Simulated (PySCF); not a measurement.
A PySCF script (with the pyscf-properties extension) for the NMR shieldings of `C(#C)[C@@H]1CCC[AsH]C1`, C7H11As, on a PBE0-D3(BJ)/def2-SVP geometry:

```python
import basis_set_exchange as bse
import numpy as np
from pyscf import gto, dft
from pyscf.prop import nmr

atoms = """
C     1.380890   -0.475688    2.573360
C     1.333103   -0.149778    1.407387
C     1.270275    0.248635    0.001259
C     0.122401    1.242702   -0.252826
C    -1.270915    0.684541    0.012007
C    -1.670797   -0.450762   -0.919465
As   -0.460950   -2.015286   -0.904403
C     1.215847   -0.966768   -0.936264
H     1.432415   -0.767267    3.605723
H     2.214741    0.783644   -0.211772
H     0.195153    1.581534   -1.301461
H     0.286379    2.131470    0.376147
H    -1.326281    0.343016    1.059949
H    -2.002261    1.506453   -0.081332
H    -1.703342   -0.103563   -1.966627
H    -2.680223   -0.822621   -0.684106
H    -0.480609   -2.184631    0.613324
H     1.343370   -0.625596   -1.976690
H     2.044583   -1.658317   -0.722695
"""
names = dict.fromkeys(["C", "As", "H"], "pcSseg-1")
basis = {el: gto.basis.parse(bse.get_basis(n, elements=[el], fmt="nwchem")) for el, n in names.items()}
mol = gto.M(atom=atoms, basis=basis, charge=0, verbose=0)
mf = dft.RKS(mol, xc="GGA_XC_KT3")
mf.grids.level = 2
mf.grids.alignment = dft.numint.BLKSIZE   # the property module wants whole blocks of grid points
mf.conv_tol = 1e-9
mf.kernel()

calc = nmr.RKS(mf)   # GIAO
sigma = calc.kernel()   # uncoupled for a functional without exact exchange
for i, s in enumerate(sigma):   # ppm
    print("%2d %-2s %9.2f" % (i, mol.atom_pure_symbol(i), np.trace(s) / 3))
```

Question: What are the results?

Answer: 
```
 0 C     115.96
 1 C     102.88
 2 C     150.64
 3 C     146.48
 4 C     154.84
 5 C     158.92
 6 As   1541.22
 7 C     154.89
 8 H      29.22
 9 H      28.06
10 H      29.89
11 H      29.56
12 H      29.07
13 H      29.53
14 H      30.12
15 H      29.90
16 H      27.27
17 H      29.78
18 H      29.78
```

These numbers come from an equivalent density-fitted implementation of the same equations, which agrees with the script to about 0.01 ppm for H and up to a few tenths of a ppm for heavy atoms, so last digits may differ.

Relativistic effects, spin–orbit coupling among them, are left out; they matter for As and for the light atoms bonded to it.

Size and cost of the density-fitted run: 215 basis functions, 96 s wall time on 1 thread of an Arm Neoverse N1, shared host; peak memory 1.1 GiB.
